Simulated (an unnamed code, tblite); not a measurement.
Two members of one family (Cn), computed with the unnamed code in the gas phase. The two geometries come from different levels. HOMO and LUMO are taken over both spins. The structures are stationary points that may keep the symmetry of their start. Remarks come from the PBE and PBE0 runs and from stability tests at other levels; not every state was tested. HOMO above LUMO (over both spins in singlets and doublets, within one spin in higher multiplets; at PBE or PBE0), or a gap under 0.15 eV within one spin, warns that the state may not be the lowest or that an electron is smeared out.

First: C5⁺ (doublet, charge 1, PBE-D4/def2-SVP geometry).

Cartesian coordinates in Å:
```
C 0.001 0.000 -0.001
C 1.860 1.781 -0.238
C 0.936 0.896 -0.120
C -0.936 -0.896 0.120
C -1.861 -1.781 0.239
```

```tsv
level	HOMO (eV)	LUMO (eV)	gap (eV)
PBE-D4/def2-SVP	-13.99	-13.92	0.07
PBE-D4/def2-TZVP	-14.06	-13.96	0.10
```

The relaxed quartet lies at 1.20 eV (revPBE-D4/def2-TZVP) to 2.06 eV (RPA@PBE/def2-TZVP) from the doublet. Remarks: near-degenerate levels, gap within one spin near zero, spin-contaminated (⟨S²⟩ up to 1.20), spin-contaminated (⟨S²⟩ up to 3.91) (quartet).

Second: C22⁺ (doublet, charge 1, r2SCAN-D4/def2-SVP geometry).

```
atom   x (Å)   y (Å)   z (Å)
  C1  -0.565  -2.600   2.951
  C2  -0.017   0.069   0.972
  C3  -2.022  -0.350   2.493
  C4   0.410   1.260  -1.307
  C5  -1.265  -1.481   2.851
  C6  -1.767   2.347  -0.902
  C7  -2.992   0.534   2.049
  C8   2.163  -3.045   0.664
  C9   0.294   0.616  -0.103
 C10  -2.522   2.034   0.043
 C11   0.400  -3.331   2.491
 C12   0.684   2.488  -3.625
 C13   2.581  -1.261  -1.123
 C14   2.273  -0.204  -1.718
 C15   1.622   1.616  -3.378
 C16  -2.979   1.376   1.113
 C17   1.379  -3.367   1.662
 C18  -0.642   2.235  -1.722
 C19   2.548  -2.258  -0.252
 C20   1.532   0.891  -2.182
 C21  -0.737  -0.411   1.984
 C22  -0.379   2.841  -2.962
```

Task: Estimate how these quantities change from the first to the second (second minus first).

Result: 
```csv
level,Δ HOMO (eV),Δ LUMO (eV),Δ gap (eV)
PBE-D4/def2-SVP,4.43,5.23,0.80
PBE-D4/def2-TZVP,4.54,5.32,0.78
```

Remarks: spin-contaminated (⟨S²⟩ up to 1.01).

Time and hardware: 22 timed runs behind this (inputs of 5 to 22 atoms), on 1 to 4 threads of AMD EPYC 7R13 or Arm Neoverse V2, plus one NVIDIA H100 GPU for 4 of the runs. Among them: PBE-D4/def2-SVP single point in the unnamed code (2 runs, 5 to 22 atoms), 1.1 to 4.8 s each on 2 to 4 threads, plus one NVIDIA H100 GPU for one of the runs; r2SCAN-D4/def2-SVP relaxation in the unnamed code (22 atoms), 79 s on one NVIDIA H100 GPU, with 2 threads. Each time covers all that its run computed. The hosts and some GPUs were shared, so the times are rough. The unnamed code was a development build.
